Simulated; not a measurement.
`FB[CH2][GaH][F]` + `OC(F)(F)F` → `FBOC(F)(F)F` + `[CH3][GaH][F]`  (ligand exchange at a B–C bond)

Calculated with an electronic-structure code (gas phase, PBE0-D4/def2-TZVP geometries, no zero-point term in ΔE). CCSD(T)/CBS adds triple-zeta CCSD(T) − MP2 to the extrapolated MP2 energy (def2 sets, frozen cores). Functionals use def2-TZVPP. B3LYP here is the variant with VWN-RPA as its local correlation; programs differ in this. HSE06 is defined as in plane-wave codes. For Ga outer-core shells are correlated without core-valence functions, which leaves a few kJ/mol of doubt a bond. Scalar relativity is left out up to krypton. Each species was taken in one conformer, which may not be the lowest.

`FB[CH2][GaH][F]`:

Cartesian coordinates in Å:
```
F 1.507 1.709 -0.609
B 0.335 1.130 -0.860
C -0.473 0.499 0.283
Ga -0.040 -1.416 0.433
F 0.879 -1.801 1.882
H -0.006 1.097 -2.011
H -1.546 0.507 0.067
H -0.258 0.917 1.270
H -0.398 -2.642 -0.454
```

`OC(F)(F)F`:

Cartesian coordinates in Å:
```
O 0.839 0.143 0.682
C -0.198 -0.206 -0.093
F -1.285 0.538 0.149
F -0.491 -1.471 0.144
F 0.075 -0.069 -1.398
H 1.060 1.066 0.515
```

`FBOC(F)(F)F`:

```xyz
8

F    -0.181   -0.331   -2.522
B    -0.075    0.210   -1.332
O    -0.054   -0.670   -0.284
C     0.051   -0.252    0.997
F     0.046   -1.308    1.789
F     1.181    0.424    1.202
F    -0.964    0.539    1.341
H    -0.004    1.389   -1.192
```

`[CH3][GaH][F]`:

Z-matrix (Å, degrees):
```
C
Ga 1 1.950
H 1 1.091 2 110.1
H 1 1.093 2 109.4 3 -118.5
H 1 1.091 2 111.7 3 122.0
F 2 1.767 1 114.1 3 28.2
H 2 1.559 1 133.5 3 -152.5
```

```json
{"level": "PBE-D4", "ΔE (kJ/mol)": "-91.3", "difference from CCSD(T)/CBS": "8.0"}
{"level": "revPBE-D4", "ΔE (kJ/mol)": "-90.3", "difference from CCSD(T)/CBS": "9.0"}
{"level": "r2SCAN-D4", "ΔE (kJ/mol)": "-99.2", "difference from CCSD(T)/CBS": "0.1"}
{"level": "B97M-V", "ΔE (kJ/mol)": "-101.5", "difference from CCSD(T)/CBS": "-2.2"}
{"level": "PBE0-D4", "ΔE (kJ/mol)": "-93.7", "difference from CCSD(T)/CBS": "5.6"}
{"level": "B3LYP-D4", "ΔE (kJ/mol)": "-101.2", "difference from CCSD(T)/CBS": "-1.9"}
{"level": "r2SCANh-D4", "ΔE (kJ/mol)": "-99.4", "difference from CCSD(T)/CBS": "-0.1"}
{"level": "r2SCAN0-D4", "ΔE (kJ/mol)": "-99.9", "difference from CCSD(T)/CBS": "-0.6"}
{"level": "HSE06-D4", "ΔE (kJ/mol)": "-93.5", "difference from CCSD(T)/CBS": "5.8"}
{"level": "BHLYP-D4", "ΔE (kJ/mol)": "-104.7", "difference from CCSD(T)/CBS": "-5.4"}
{"level": "CAM-B3LYP-D4", "ΔE (kJ/mol)": "-105.1", "difference from CCSD(T)/CBS": "-5.8"}
{"level": "ωB97X-V", "ΔE (kJ/mol)": "-100.3", "difference from CCSD(T)/CBS": "-1.0"}
{"level": "ωB97M-V", "ΔE (kJ/mol)": "-100.5", "difference from CCSD(T)/CBS": "-1.2"}
{"level": "B2PLYP", "ΔE (kJ/mol)": "-102.5", "difference from CCSD(T)/CBS": "-3.2"}
{"level": "PBE-QIDH", "ΔE (kJ/mol)": "-97.3", "difference from CCSD(T)/CBS": "2.0"}
{"level": "BLYP", "ΔE (kJ/mol)": "-100.8", "difference from CCSD(T)/CBS": "-1.5"}
{"level": "r2SCAN", "ΔE (kJ/mol)": "-99.2", "difference from CCSD(T)/CBS": "0.1"}
{"level": "PBE0", "ΔE (kJ/mol)": "-94.3", "difference from CCSD(T)/CBS": "5.0"}
{"level": "B3LYP", "ΔE (kJ/mol)": "-102.5", "difference from CCSD(T)/CBS": "-3.2"}
{"level": "r2SCANh", "ΔE (kJ/mol)": "-99.5", "difference from CCSD(T)/CBS": "-0.2"}
{"level": "r2SCAN0", "ΔE (kJ/mol)": "-100.0", "difference from CCSD(T)/CBS": "-0.7"}
{"level": "HSE06", "ΔE (kJ/mol)": "-94.2", "difference from CCSD(T)/CBS": "5.1"}
{"level": "BHLYP", "ΔE (kJ/mol)": "-106.6", "difference from CCSD(T)/CBS": "-7.3"}
{"level": "LC-ωPBE", "ΔE (kJ/mol)": "-97.5", "difference from CCSD(T)/CBS": "1.8"}
{"level": "RPA@PBE/def2-TZVPP", "ΔE (kJ/mol)": "-99.9", "difference from CCSD(T)/CBS": "-0.6"}
{"level": "HF/def2-SVP", "ΔE (kJ/mol)": "-114.1", "difference from CCSD(T)/CBS": "-14.8"}
{"level": "MP2/def2-SVP", "ΔE (kJ/mol)": "-107.6", "difference from CCSD(T)/CBS": "-8.3"}
{"level": "CCSD/def2-SVP", "ΔE (kJ/mol)": "-109.1", "difference from CCSD(T)/CBS": "-9.8"}
{"level": "CCSD(T)/def2-SVP", "ΔE (kJ/mol)": "-108.7", "difference from CCSD(T)/CBS": "-9.4"}
{"level": "HF/def2-TZVPP", "ΔE (kJ/mol)": "-112.3", "difference from CCSD(T)/CBS": "-13.0"}
{"level": "MP2/def2-TZVPP", "ΔE (kJ/mol)": "-98.8", "difference from CCSD(T)/CBS": "0.5"}
{"level": "SCS-MP2/def2-TZVPP", "ΔE (kJ/mol)": "-101.5", "difference from CCSD(T)/CBS": "-2.2"}
{"level": "CCSD/def2-TZVPP", "ΔE (kJ/mol)": "-101.5", "difference from CCSD(T)/CBS": "-2.2"}
{"level": "CCSD(T)/def2-TZVPP", "ΔE (kJ/mol)": "-100.1", "difference from CCSD(T)/CBS": "-0.8"}
{"level": "HF/def2-QZVPP", "ΔE (kJ/mol)": "-113.8", "difference from CCSD(T)/CBS": "-14.5"}
{"level": "MP2/def2-QZVPP", "ΔE (kJ/mol)": "-98.8", "difference from CCSD(T)/CBS": "0.5"}
{"level": "SCS-MP2/def2-QZVPP", "ΔE (kJ/mol)": "-101.6", "difference from CCSD(T)/CBS": "-2.3"}
{"level": "HF/CBS(def2)", "ΔE (kJ/mol)": "-113.9", "difference from CCSD(T)/CBS": "-14.6"}
{"level": "MP2/CBS(def2)", "ΔE (kJ/mol)": "-98.0", "difference from CCSD(T)/CBS": "1.3"}
{"level": "CCSD/CBS(def2)", "ΔE (kJ/mol)": "-100.7", "difference from CCSD(T)/CBS": "-1.4"}
{"level": "CCSD(T)/CBS", "ΔE (kJ/mol)": "-99.3", "difference from CCSD(T)/CBS": "0"}
```

Largest T1 diagnostic among the species: 0.014.

In def2-TZVPP, CCSD(T) changes the Hartree–Fock value by +12.3 kJ/mol (the triples alone add +1.4 kJ/mol) and MP2 changes it by +13.5 kJ/mol. Leaving LDA and LC-ωPBE aside and taking each functional with its dispersion term where it has one, the values spread over 14.8 kJ/mol, from CAM-B3LYP-D4 to revPBE-D4. LDA lies −4.0 kJ/mol from PBE without D4. At CCSD(T), def2-SVP lies −9.4 kJ/mol from the extrapolated value and def2-TZVPP −0.8 kJ/mol.

CCSD(T)/CBS has its own doubt, a few kJ/mol and more with outer-core shells, so smaller differences from it don't rank the levels.

Wall-clock times of runs on species here (6 to 9 atoms): revPBE-D4/def2-TZVPP single point (4 runs), 1.1 to 1.3 s each; BHLYP-D4/def2-TZVPP single point (4 runs), 1.5 to 2 s each; r2SCAN-D4/def2-TZVPP single point (4 runs), 2.4 to 2.7 s each; CCSD(T)/def2-SVP single point (4 runs), 1.6 to 5.5 s each; MP2/def2-QZVPP single point (4 runs), 8 to 14 s each; PBE0-D4/def2-TZVP vibrational analysis (4 runs), 39 to 84 s each. They ran on 2 to 4 threads of Intel Xeon Platinum 8488C or Intel Xeon Platinum 8581C (where recorded). Some hosts were shared with other jobs. The program was a development build.
